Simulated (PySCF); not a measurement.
NICS in isomers of C8H7ClO2.

NICS is the negative of the GIAO shielding at a point without a nucleus: at the ring centre (0) and 1 Å above and below it (1); zz is the component along the ring normal. Level: GIAO PBE0/pcSseg-1 (PySCF, non-relativistic, gas phase) on the GFN2-xTB geometries, one conformer each. Atom numbers follow the mapped SMILES.

Question: Order these rings by mean NICS(1)zz, lowest (most negative) first (ppm).
A. ring C2–C3–C4–C5–C7–C10 in `[CH2:1]=[C:2]1[CH:3]=[CH:4][C:5](=[O:6])[C:7]([O:8][CH3:9])=[C:10]1[Cl:11]`
B. ring C4–C5–C6–C10–O11 in `[O:1]=[C:2]([Cl:3])[c:4]1[cH:5][c:6]([CH:7]2[CH2:8][CH2:9]2)[cH:10][o:11]1`
C. ring C4–C5–C6–C7–O11 in `[O:1]=[C:2]([Cl:3])[c:4]1[cH:5][cH:6][c:7]([CH:8]2[CH2:9][CH2:10]2)[o:11]1`
D. ring C3–C4–C5–C6–C7–C11 in `[CH3:1][O:2][c:3]1[cH:4][cH:5][cH:6][c:7]([C:8](=[O:9])[Cl:10])[cH:11]1`
E. ring C2–C3–C4–C5–C9–C11 in `[CH3:1][c:2]1[cH:3][cH:4][c:5]([C:6](=[O:7])[OH:8])[c:9]([Cl:10])[cH:11]1`

Answer: D (-26.0), E (-24.7), B (-23.5), C (-21.9), A (-1.3).

```tsv
SMILES	ring	NICS(0)	NICS(1)	NICS(1)zz	HOMA	rms pucker (Å)	ring atoms with four or more neighbours
COc1cccc(C(=O)Cl)c1	6-membered carbocycle; formal bonds all aromatic	-9.3	-11.1	-26.0	0.99	0.00	0
Cc1ccc(C(=O)O)c(Cl)c1	6-membered carbocycle; formal bonds all aromatic	-8.4	-10.6	-24.7	0.98	0.00	0
O=C(Cl)c1cc(C2CC2)co1	5-membered ring with O; formal bonds all aromatic	-11.1	-10.2	-23.5	0.60	0.00	0
O=C(Cl)c1ccc(C2CC2)o1	5-membered ring with O; formal bonds all aromatic	-10.2	-9.6	-21.9	0.58	0.00	0
C=C1C=CC(=O)C(OC)=C1Cl	6-membered carbocycle; formal bonds 2 double, 4 single	1.3	-2.9	-1.3	-0.03	0.00	0
```

NICS(0) gives another order. The isotropic NICS(1) gives the same order. Over the 5 rings with a HOMA value its correlation coefficient with NICS(1)zz is -0.93. HOMA uses Krygowski's 1993 parameters. NICS(1) and NICS(1)zz are means over the two faces.

Run times: 5 timed runs behind this (PBE0/pcSseg-1 NMR shielding; inputs of 18 atoms) needed 49 s to 2.4 min of wall time each (median 54 s), on one thread of Arm Neoverse V1 (where recorded). Some hosts were shared with other jobs, which can slow a run.
